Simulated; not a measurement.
Np73+, configuration [Ar] 3d2.

All-electron calculation, scalar-relativistic Kohn-Sham, SCAN, spin-polarised, spherical densities, finite nucleus; open shells are filled with parallel spins first (spin-orbit coupling, left out, can overturn this in heavy ions); meta-GGA in the generalised Kohn-Sham scheme; Fermi nuclear charge, rms radius 5.7436 fm. Program: a radial shooting solver on a logarithmic mesh with Libxc functionals.

Energy parts (eV):
part                       energy
total                  -612469.06
kinetic                 748988.43
electron-nucleus      -1416479.64
Hartree                  61996.96
exchange-correlation     -6974.81

Orbitals (lengths in bohr, moments of r in powers of bohr):
orbital  occ.  eigenvalue (eV)      <r^2>      <r>
1s up       1        -125223.3  0.0002539  0.01344
1s down     1        -125222.7  0.0002539  0.01344
2s up       1        -28336.08   0.003736  0.05603
2s down     1        -28316.62   0.003732  0.05600
2p up       3        -24495.10   0.003341  0.05225
2p down     3        -24478.49   0.003336  0.05221
3s up       1        -10962.97    0.02194   0.1385
3s down     1        -10939.68    0.02198   0.1387
3p up       3        -9861.591    0.02288   0.1406
3p down     3        -9838.908    0.02294   0.1408
3d up       2        -9065.667    0.01828   0.1258

The highest occupied level is 3d up at -9065.7 eV. The electron density at the nucleus is 7.423e+06 e/bohr^3 (large components only).

Empty levels of this run are not shown, since the potential may be unsettled where no density lies.

Cost: the calculation behind this took 0.13 s of wall time on one thread (processor not recorded).
